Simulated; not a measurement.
Sg2+, configuration [Hg] 5f14 6p5 6d3 7s1 7d1 (not the ground configuration). Calculated with a radial shooting solver on a logarithmic mesh with Libxc functionals: scalar-relativistic Kohn-Sham, SCAN, spin-polarised, spherical densities, finite nucleus; open shells are filled with parallel spins first (spin-orbit coupling, left out, can overturn this in heavy ions); meta-GGA in the generalised Kohn-Sham scheme; Fermi nuclear charge, rms radius 5.97 fm (estimated from 0.836 A^(1/3) + 0.57 fm).

Unscreened Slater integrals over Kohn-Sham orbitals (hartree). They are taken over the spin-up orbitals.

\begin{tabular}{lr}
integral & value \\ \hline
F0(7d,7d) & 0.17619 \\
F2(7d,7d) & 0.097179 \\
F4(7d,7d) & 0.066698 \\
F0(7d,7s) & 0.21422 \\
G2(7d,7s) & 0.019094 \\
F0(7d,6d) & 0.22148 \\
F2(7d,6d) & 0.054974 \\
F4(7d,6d) & 0.024947 \\
G0(7d,6d) & 0.011712 \\
G2(7d,6d) & 0.015911 \\
G4(7d,6d) & 0.013361 \\
F0(7d,5f) & 0.23486 \\
F2(7d,5f) & 0.026163 \\
F4(7d,5f) & 0.011004 \\
G1(7d,5f) & 0.0076286 \\
G3(7d,5f) & 0.0071144 \\
G5(7d,5f) & 0.0058151 \\
F0(7s,7s) & 0.36042 \\
F0(7s,6d) & 0.39857 \\
G2(7s,6d) & 0.14442 \\
F0(7s,5f) & 0.45511 \\
G3(7s,5f) & 0.024794 \\
F0(6d,6d) & 0.47000 \\
F2(6d,6d) & 0.25390 \\
F4(6d,6d) & 0.17067 \\
F0(6d,5f) & 0.58189 \\
F2(6d,5f) & 0.17795 \\
F4(6d,5f) & 0.090188 \\
G1(6d,5f) & 0.073160 \\
G3(6d,5f) & 0.061457 \\
G5(6d,5f) & 0.048315 \\
F0(5f,5f) & 1.0554 \\
F2(5f,5f) & 0.53156 \\
F4(5f,5f) & 0.35105 \\
F6(5f,5f) & 0.25945 \\
\end{tabular}

Derived for the open shells (J is the average intra-shell exchange parameter used in DFT+U). 6d: Racah B = F2/49 - 5 F4/441 = 0.003246 hartree, C = 35 F4/441 = 0.01355 hartree, C/B = 4.17, F4/F2 = 0.672, J = (F2 + F4)/14 = 0.03033 hartree. 7d: Racah B = F2/49 - 5 F4/441 = 0.001227 hartree, C = 35 F4/441 = 0.005293 hartree, C/B = 4.31, F4/F2 = 0.686, J = (F2 + F4)/14 = 0.01171 hartree.

Run time: the run behind this took 0.37 s on one thread (processor not recorded).
